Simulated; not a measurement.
A set of 12 reactions (substitution), with CCSD(T)/CBS values in kJ/mol:

| reaction | ΔE |
| --- | --- |
| `FC1(F)C=C1` + NH₃ → `NC1(F)C=C1` + H–F | -14.6 |
| `CCCCC=O` + `CNC` → `CN(C)C=O` + `CCCC` | -76.0 |
| `CO[SiH2][Se]C` + `[NH2][W]([OH])(=[S])=[S]` → `C[O][W]([NH2])(=[S])=[S]` + `CO[SiH2][SeH]` | 42.9 |
| `C=[CH][AlH][Cl]` + `[SiH3]CS` → `C=CSC[SiH3]` + `[AlH2][Cl]` | 44.3 |
| `ClC1BC1` + HBr → `BrC1BC1` + HCl | -14.2 |
| `[CH3][SnH2][SiH2]F` + CH₃SH → `CSC` + `F[SiH2][SnH3]` | 32.3 |
| `CCC(C)OC(C)(C)C` + `OC[SeH]` → `C[Se]CO` + `CC(C)OC(C)(C)C` | -6.5 |
| `CC(C)(C)OC=O` + HI → `CC(C)(C)I` + `O=CO` | -33.3 |
| `CCOB(F)Cl` + `C[S][Hf]([OH])([F])[Cl]` → `C[O][Hf]([F])([Cl])[S]C` + `COB(F)Cl` | 58.6 |
| `C=CCB(C)F` + `C1=CN1` → `C=CN1C=C1` + `CB(C)F` | 2.3 |
| `COB(C)O` + `OB(F)Br` → `COB(F)Br` + `COBO` | 97.9 |
| `C=CC[O][AlH2]` + `N[SiH3]` → `C=CCN[SiH3]` + `[OH][AlH2]` | -18.7 |

Calculated with an electronic-structure code (gas phase, PBE0-D4/def2-TZVP geometries, no zero-point term in ΔE). CBS: MP2 limit from def2 TZ/QZ plus the TZ coupled-cluster correction, frozen cores. This one scheme is used for every species. Functionals use def2-TZVPP. def2 core potentials past Kr. For Br, Hf, I, Se, Sn, W outer-core shells are correlated without core-valence functions, which leaves a few kJ/mol of doubt a bond. Scalar relativity is left out up to krypton. Each species was taken in one conformer, which may not be the lowest.

Question: Give the mean, mean absolute and largest difference (level minus CCSD(T)/CBS, kJ/mol) for: PBE-D4, r2SCAN-D4, ωB97X-V, B2PLYP, PBE0, MP2/def2-TZVPP, SCS-MP2/def2-TZVPP, CCSD/def2-TZVPP, CCSD(T)/def2-TZVPP, MP2/def2-QZVPP, SCS-MP2/def2-QZVPP, HF/CBS(def2), MP2/CBS(def2), CCSD/CBS(def2). (Best estimate.)

Answer: the program gave:
| level | mean | mean absolute | largest |
| --- | --- | --- | --- |
| PBE-D4 | -3.0 | 5.4 | -14.9 |
| r2SCAN-D4 | -0.9 | 6.3 | -16.0 |
| ωB97X-V | 0.3 | 5.6 | 15.9 |
| B2PLYP | -1.7 | 5.2 | -9.8 |
| PBE0 | -1.3 | 4.9 | -12.1 |
| MP2/def2-TZVPP | -2.5 | 3.3 | -7.8 |
| SCS-MP2/def2-TZVPP | -2.0 | 2.4 | -6.1 |
| CCSD/def2-TZVPP | 1.0 | 3.2 | 9.3 |
| CCSD(T)/def2-TZVPP | 0.0 | 2.3 | 6.8 |
| MP2/def2-QZVPP | -2.5 | 4.0 | -11.7 |
| SCS-MP2/def2-QZVPP | -1.9 | 1.9 | -5.4 |
| HF/CBS(def2) | 1.1 | 9.7 | 20.1 |
| MP2/CBS(def2) | -2.5 | 4.9 | -14.6 |
| CCSD/CBS(def2) | 1.0 | 1.2 | 2.7 |

The largest T1 diagnostic in the set is 0.022, for `[NH2][W]([OH])(=[S])=[S]` (customary mark 0.02).

CCSD(T)/CBS is a level of theory with its own doubt, and the functionals carry their triple-zeta basis error, so these figures describe this set and don't rank the functionals.

Wall times of runs on species here (2 to 27 atoms): PBE-D4/def2-TZVPP single point (48 runs), 0.2 to 15 s each on 2 to 8 threads, plus one NVIDIA H100 GPU for 8 of the runs; wB97X-V/def2-TZVPP single point (48 runs), 0.4 to 13 s each on 2 to 8 threads, plus one NVIDIA H100 GPU for 8 of the runs; MP2/def2-QZVPP single point (38 runs), 3.3 to 49 s each on 2 to 8 threads, plus one NVIDIA H100 GPU for 9 of the runs; PBE0-D4/def2-TZVP vibrational analysis (37 runs), 1.2 s to 4.2 min each on 2 to 8 threads, plus one NVIDIA H100 GPU for one of the runs. They ran on various AMD EPYC, Arm Neoverse and Intel Xeon processors (where recorded). Some hosts and some GPUs were shared, and the program was a development build.
